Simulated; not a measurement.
Results of a calculation; reference values are marked as such.
The rutherfordium ion Rf2+ inside a hard spherical wall (all orbitals vanish at R), configuration held at [Rn] 5f14 7s2 and not refilled when levels cross. Level of theory: scalar-relativistic Kohn-Sham, LDA (Slater exchange, VWN5 correlation), spin-polarised, spherical densities, point nucleus (a radial shooting solver on a logarithmic mesh with Libxc functionals). Eigenvalues in eV for spin up, with the zero of energy where the potential of the charges vanishes at infinity; a dash marks a level that is unbound or too diffuse for the functional's potential to be trusted. A positive occupied level is held by the wall or, in an anion where self-interaction has pushed it up, behind a barrier. The pressure on the wall is -dE/dV.

R (bohr)  E (hartree)  kinetic (hartree)    e(6s)    e(6p)    e(5f)    e(7s)  e(6d, empty)  e(7p, empty)  pressure (GPa)
free      -38505.5907          48565.619  -96.909  -52.224  -36.468  -20.717       -18.594       -12.899               0
8         -38505.5905          48565.623  -96.898  -52.213  -36.456  -20.707       -18.583       -12.820          0.0172
5         -38505.5327          48566.124  -95.941  -51.309  -35.492  -19.366       -17.600        -9.250            9.04
3.5       -38504.8804          48569.879  -91.817  -47.455  -31.190   -9.145       -11.805         9.539             238
3         -38503.8054          48575.428  -87.533  -43.161  -26.481    4.326        -4.773        30.592             899
2         -38489.1013          48639.888  -53.569   -1.118   10.602   127.22        58.275        191.13           24800
1.5       -38437.6719          48835.491   35.296   117.81   87.252   414.45        216.02        528.89          222000

Run times: 7 timed runs behind this took 0.26 to 0.35 s of wall time each (median 0.31 s), on one thread (processor not recorded).
